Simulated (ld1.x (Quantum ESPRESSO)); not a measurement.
Scattering properties, PAW potential for Ti (Z = 22)

Ti (Z = 22), PAW, made with ld1.x (Quantum ESPRESSO) 7.5 (BP86, scalar-relativistic). Core [Ar], reference 3d1 4s0 4p0 (charge +3). Waves: 4s (bound, empty): rcut 1.90, rcutus 2.60 bohr; 4s channel at -0.25 Ry: rcut 1.90, rcutus 2.60 bohr; 4p (bound, empty): rcut 2.45, rcutus 2.80 bohr; 4p channel at 2.6 Ry: rcut 2.45, rcutus 2.80 bohr; 3d (bound): rcut 1.15, rcutus 1.25 bohr; 3d channel at -0.85 Ry: rcut 1.15, rcutus 1.25 bohr. Local part: all-electron potential smoothed inside 2.45 bohr (lloc = -1). Core correction: Bessel-smoothed model core inside 1.30 bohr. Augmentation charge: BESSEL, radius 0.80 bohr.

The phase is arctan(r·u′/u) with u = r·R(r), unwrapped; energies in Ry, scanned from -5 to 5 Ry. A pole is an energy at which the radial function vanishes at the test radius. The pseudo phase is shifted by a multiple of π to meet the all-electron one at the reference energy, and phase errors are pseudo minus all-electron; the curves can meet again beyond the range given. Levels narrower than the energy grid can be missing from the lists of poles.

```json
{"channel": "s", "radius (bohr)": "3.05", "reference energy (Ry)": "-1.90", "poles, all-electron": "-0.88", "poles, pseudo": "-0.88, 1.61", "unbroken range about the reference energy with phases within 0.05 rad": "below 1.2", "phase error 1 Ry above the reference energy (rad)": "-0.000"}
{"channel": "p", "radius (bohr)": "3.05", "reference energy (Ry)": "-1.50", "poles, all-electron": "-0.11", "poles, pseudo": "-0.13", "unbroken range about the reference energy with phases within 0.05 rad": "the whole range", "phase error 1 Ry above the reference energy (rad)": "-0.002"}
{"channel": "d", "radius (bohr)": "3.05", "reference energy (Ry)": "-2.55", "poles, all-electron": "-2.49, 1.13", "poles, pseudo": "-2.49, 1.14", "unbroken range about the reference energy with phases within 0.05 rad": "below 3.2", "phase error 1 Ry above the reference energy (rad)": "+0.000"}
```

Phases in the d channel:

```tsv
E (Ry)	all-electron	pseudo
-5.00	1.394	1.394
-4.48	1.378	1.378
-3.96	1.357	1.357
-3.44	1.322	1.322
-2.92	1.231	1.231
-2.40	-1.693	-1.693
-1.88	-1.878	-1.878
-1.36	-2.052	-2.052
-0.84	-2.596	-2.596
-0.32	-4.020	-4.019
0.20	-4.491	-4.490
0.72	-4.643	-4.643
1.24	-4.727	-4.726
1.76	-4.794	-4.792
2.28	-4.868	-4.863
2.80	-4.987	-4.973
3.32	-5.316	-5.246
3.84	-6.765	-6.470
4.36	-7.500	-7.428
4.88	-7.674	-7.642
```

The calculation behind this needed 0.9 s of wall time on one thread (processor not recorded).
